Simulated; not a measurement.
Reactions of `FC[SiH2][ZnH]`.

Gas-phase electronic energies from the program, PBE0-D4/def2-TZVP geometries. CCSD(T)/CBS adds triple-zeta CCSD(T) − MP2 to the extrapolated MP2 energy (def2 sets, frozen cores). This one scheme is used for every species. Double bonds are as drawn, so ΔE can hold a change between cis and trans. DFT in def2-TZVPP. B3LYP here is the variant with VWN-RPA as its local correlation; programs differ in this. For Ge outer-core shells are correlated without core-valence functions, which leaves a few kJ/mol of doubt a bond. Scalar relativity is left out up to krypton. Each species was taken in one conformer, which may not be the lowest.

```json
{"reaction": "`FC[SiH2][ZnH]` + `C=C` → `C=[CH][ZnH]` + `FC[SiH3]`", "CCSD(T)/CBS(def2) (kJ/mol)": "37"}
{"reaction": "`FC[SiH2][ZnH]` + `C[O][GeH3]` → `[ZnH][O][GeH3]` + `C[SiH2]CF`", "CCSD(T)/CBS(def2) (kJ/mol)": "-145"}
{"reaction": "`FC[SiH2][ZnH]` + HCl → `Cl[SiH2][ZnH]` + `CF`", "CCSD(T)/CBS(def2) (kJ/mol)": "?"}
{"reaction": "`FC[SiH2][ZnH]` + H₂S → `FC[SiH2]S` + `[ZnH2]`", "CCSD(T)/CBS(def2) (kJ/mol)": "-34"}
{"reaction": "`FC[SiH2][ZnH]` + `COC[SiH2]O` → `O[SiH2][SiH2]CF` + `CO[CH2][ZnH]`", "CCSD(T)/CBS(def2) (kJ/mol)": "48"}
{"reaction": "`FC[SiH2][ZnH]` + H–F → `FC[SiH2]F` + `[ZnH2]`", "CCSD(T)/CBS(def2) (kJ/mol)": "?"}
{"reaction": "`FC[SiH2][ZnH]` + CH₃SH → `FC[SiH2]CS` + `[ZnH2]`", "CCSD(T)/CBS(def2) (kJ/mol)": "25"}
{"reaction": "`FC[SiH2][ZnH]` + `C/C=C(\\F)[SiH3]` → `C/C=[C](/F)[ZnH]` + `FC[SiH2][SiH3]`", "CCSD(T)/CBS(def2) (kJ/mol)": "29"}
{"reaction": "`FC[SiH2][ZnH]` → `C[SiH](F)[ZnH]`", "CCSD(T)/CBS(def2) (kJ/mol)": "-237"}
{"reaction": "`FC[SiH2][ZnH]` → `F[CH]([SiH3])[ZnH]`", "CCSD(T)/CBS(def2) (kJ/mol)": "?"}
```

**Question.** Fill in the missing values. (Estimate.)

**Answer.** The calculation gave: `FC[SiH2][ZnH]` + HCl → `Cl[SiH2][ZnH]` + `CF`: -111.2 kJ/mol; `FC[SiH2][ZnH]` + H–F → `FC[SiH2]F` + `[ZnH2]`: -103.2 kJ/mol; `FC[SiH2][ZnH]` → `F[CH]([SiH3])[ZnH]`: +43.1 kJ/mol.

Largest T1 diagnostic: 0.016, for `[ZnH2]`.

Wall times of runs on species here (2 to 13 atoms): PBE0-D4/def2-TZVPP single point (25 runs), 0.15 to 4.5 s each; PBE0-D4/def2-TZVP relaxation (25 runs), 0.6 to 54 s each; CCSD(T)/def2-TZVPP single point (16 runs), 0.25 s to 8.8 min each; PBE0-D4/def2-TZVP vibrational analysis (21 runs), 1.2 s to 3.1 min each. They ran on 2 to 4 threads of various AMD EPYC, Arm Neoverse and Intel Xeon processors (where recorded). Some hosts were shared, and the program was a development build.
